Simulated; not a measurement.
`C[CH](C)[Ga]([OH])[SH]`. Total charge 0; spin multiplicity 1. All single points use the PBE0-D4/def2-TZVP geometry. It is one conformer, not always the lowest.

```xyz
15

C     1.482   -0.419    0.779
C     0.514   -0.289   -0.391
C    -0.127   -1.623   -0.754
Ga   -0.854    1.104   -0.071
O    -0.593    2.597    0.888
S    -2.907    1.009   -0.860
H     0.976   -0.757    1.688
H     1.983    0.524    1.013
H     2.263   -1.155    0.556
H     1.073    0.074   -1.263
H     0.639   -2.366   -1.004
H    -0.797   -1.540   -1.613
H    -0.711   -2.029    0.078
H     0.284    2.674    1.270
H    -3.226    2.196   -0.317
```

Q: What is the dipole moment at ωB97M-V/def2-TZVPP? (Estimate.)

A: the program gave: 2.70 D, with components (2.51, -0.96, 0.31) D in this frame, pointing from negative to positive charge.

Q: And with PBE, r2SCAN, B3LYP? (Estimate.)

A: The calculation gave: PBE 2.60 D, r2SCAN 2.68 D, B3LYP 2.69 D.

Q: Give the Mulliken charges with ωB97M-V, B3LYP, r2SCAN in def2-TZVPP. (Estimate.)

A: The calculation gave: 
```json
{"atom": "C1", "ωB97M-V": "-0.33", "B3LYP": "-0.27", "r2SCAN": "-0.16"}
{"atom": "C2", "ωB97M-V": "-0.21", "B3LYP": "-0.09", "r2SCAN": "-0.05"}
{"atom": "C3", "ωB97M-V": "-0.33", "B3LYP": "-0.27", "r2SCAN": "-0.15"}
{"atom": "Ga4", "ωB97M-V": "0.50", "B3LYP": "0.48", "r2SCAN": "0.48"}
{"atom": "O5", "ωB97M-V": "-0.40", "B3LYP": "-0.41", "r2SCAN": "-0.43"}
{"atom": "S6", "ωB97M-V": "-0.29", "B3LYP": "-0.30", "r2SCAN": "-0.30"}
{"atom": "H7", "ωB97M-V": "0.12", "B3LYP": "0.09", "r2SCAN": "0.06"}
{"atom": "H8", "ωB97M-V": "0.10", "B3LYP": "0.08", "r2SCAN": "0.04"}
{"atom": "H9", "ωB97M-V": "0.11", "B3LYP": "0.08", "r2SCAN": "0.04"}
{"atom": "H10", "ωB97M-V": "0.10", "B3LYP": "0.06", "r2SCAN": "0.03"}
{"atom": "H11", "ωB97M-V": "0.10", "B3LYP": "0.08", "r2SCAN": "0.04"}
{"atom": "H12", "ωB97M-V": "0.12", "B3LYP": "0.10", "r2SCAN": "0.06"}
{"atom": "H13", "ωB97M-V": "0.12", "B3LYP": "0.09", "r2SCAN": "0.05"}
{"atom": "H14", "ωB97M-V": "0.16", "B3LYP": "0.16", "r2SCAN": "0.18"}
{"atom": "H15", "ωB97M-V": "0.13", "B3LYP": "0.12", "r2SCAN": "0.12"}
```

B3LYP here is the variant with VWN-RPA as its local correlation; programs differ in this.

Wall times of runs on this molecule (15 atoms): PBE0-D4/def2-TZVPP single point, 13 s; wB97M-V/def2-TZVPP single point, 17 s; PBE0-D4/def2-TZVP relaxation, 26 s. They ran on one NVIDIA H100 GPU, with 2 threads of AMD EPYC 7R13. The hosts and some GPUs were shared, and the program was a development build.
